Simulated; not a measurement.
Values are calculated unless marked as measured or tabulated.
Mg3+, configuration [He] 2s2 2p5. Level of theory: scalar-relativistic Kohn-Sham, OLYP, spin-polarised, spherical densities, point nucleus; open shells are filled with parallel spins first (a radial shooting solver on a logarithmic mesh with Libxc functionals).

Unscreened Slater integrals over Kohn-Sham orbitals (cm^-1). They are taken over the spin-up orbitals.

| integral | value |
|---|---|
| F0(2p,2p) | 316940 |
| F2(2p,2p) | 145600 |
| F0(2p,2s) | 305510 |
| G1(2p,2s) | 183420 |
| F0(2p,1s) | 446930 |
| G1(2p,1s) | 58551 |
| F0(2s,2s) | 298280 |
| F0(2s,1s) | 421650 |
| G0(2s,1s) | 33659 |
| F0(1s,1s) | 1582700 |

Derived for the open shells (J is the average intra-shell exchange parameter used in DFT+U). 2p: J = F2/5 = 29120 cm^-1.

Cost: the run behind this needed 0.12 s of wall time on one thread (processor not recorded).
